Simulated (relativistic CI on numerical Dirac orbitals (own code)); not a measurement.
Radial Dirac CI calculation of Es⁺.

Command:

```sh
python run_levels.py task.json out
```

Input:

```
atom Es  Z=99  charge=1  electrons=98
nucleus A=252  rms_radius_fm=5.2654
hamiltonian dirac-coulomb  breit=on  qed=on  c_scale=1
orbitals kli  potential=per-configuration
slater_scale 0.5
correlation none
mixing on
grid step=0.03 r_max=161.8
scf mixing=0.4 start=green max_iterations=150 tolerance=2e-08 node_fill=0.05
configurations
  [Rn] 5f11 7s
  [Rn] 5f10 7s2
  [Rn] 5f12
end
```

Output:

```
SCF 1: [Rn] 5f11 7s
 iter      energy (Ha)   residual   last orbital (Ha)
    1    -33917.835861   2.55e+00     -0.72074
    2    -33954.115154   1.02e+00     -0.47580
    3    -33956.746574   4.87e-01     -0.44647
    4    -33957.466456   9.13e-02     -0.42915
    5    -33957.445112   7.90e-02     -0.41911
    6    -33957.473164   2.67e-02     -0.42062
    7    -33957.479357   2.68e-03     -0.42200
    8    -33957.480792   4.26e-03     -0.42234
    9    -33957.480113   4.58e-04     -0.42205
   10    -33957.480043   6.26e-05     -0.42201
   11    -33957.480034   5.34e-06     -0.42200
   12    -33957.480034   4.07e-07     -0.42200
   13    -33957.480033   7.37e-08     -0.42200
   14    -33957.480033   3.52e-08     -0.42200
   15    -33957.480033   2.30e-09     -0.42200
SCF 2: [Rn] 5f10 7s2
 iter      energy (Ha)   residual   last orbital (Ha)
    1    -33920.872279   2.49e+00     -0.72074
    2    -33953.954404   1.04e+00     -0.49589
    3    -33956.730003   4.67e-01     -0.47102
    4    -33957.402454   9.70e-02     -0.46912
    5    -33957.406384   2.94e-02     -0.46261
    6    -33957.408265   2.25e-02     -0.46068
    7    -33957.414455   3.81e-03     -0.46314
    8    -33957.414372   2.93e-03     -0.46297
    9    -33957.413885   2.50e-04     -0.46271
   10    -33957.413841   1.51e-05     -0.46269
   11    -33957.413839   2.37e-06     -0.46269
   12    -33957.413838   6.81e-07     -0.46269
   13    -33957.413838   6.67e-09     -0.46269
SCF 3: [Rn] 5f12
 iter      energy (Ha)   residual   last orbital (Ha)
    1    -33914.283544   2.67e+00     -2.27437
    2    -33954.038964   1.00e+00     -1.21203
    3    -33956.582835   5.10e-01     -1.16410
    4    -33957.341779   6.05e-02     -1.10399
    5    -33957.362222   8.98e-03     -1.09712
    6    -33957.362922   1.79e-03     -1.10272
    7    -33957.363548   1.33e-03     -1.10370
    8    -33957.362502   4.14e-03     -1.10208
    9    -33957.363385   1.87e-04     -1.10332
   10    -33957.363348   4.70e-06     -1.10327
   11    -33957.363349   7.33e-07     -1.10327
   12    -33957.363349   3.78e-08     -1.10327
   13    -33957.363349   3.08e-09     -1.10327
orbital energies (Ha): 5d3/2 -5.4044  5d5/2 -4.9215  6s -2.4448  6p1/2 -1.6185  6p3/2 -1.1104  5f5/2 -0.5245  5f7/2 -0.4602  7s -0.4220
configuration averages (Ha): Dirac-Coulomb, Breit, QED
  5f11 7s                     -33957.480033   49.342879   35.340077
  5f10 7s2                    -33957.413838   49.347120   35.341975
  5f12                        -33957.363349   49.339377   35.338565
levels: no., configuration, term, J, E (cm-1), weight
   1 5f11 7s                5I*  8                0.0  0.85
   2 5f11 7s                3I*  7              773.2  0.64
   3 5f10 7s2               5I   8             4882.5  0.63
   4 5f11 7s                3G*  5             4924.0  0.44
   5 5f11 7s                3F*  4             5327.7  0.27
   6 5f11 7s                3H*  6             6501.1  0.53
   7 5f11 7s                1H*  5             6925.2  0.29
   8 5f11 7s                3P*  2             7992.4  0.38
   9 5f11 7s                3D*  1             8227.0  0.36
  10 5f11 7s                5I*  7            11290.0  0.74
  11 5f10 7s2               3G   5            11461.3  0.46
  12 5f11 7s                3I*  6            11651.8  0.51
  13 5f10 7s2               3D   2            12586.7  0.29
  14 5f11 7s                3D*  3            12993.0  0.58
lowest total energy -33872.915280 Ha
end: converged
```

Against the reference input this run has: grid step 0.03, nuclear radius 5.2654 fm, Slater scale 0.5. The reference run ends at -33868.104956 Ha with Breit and QED terms. With a changed speed of light or nuclear radius the levels are not those of the real ion, and the QED model is not rescaled.

With so few configurations and no correlation, terms lie too far apart (by 10 to 50 % or more near neutrality), their order can be wrong, and levels of other configurations are missing. Terms and fine structure of an open d or f shell near neutrality can be off by tens of per cent either way. Levels that differ in their count of f electrons can be misplaced by tens of thousands of cm⁻¹.

Run time about 0.21 s of CPU on one thread of Neoverse-V2 (shared host).
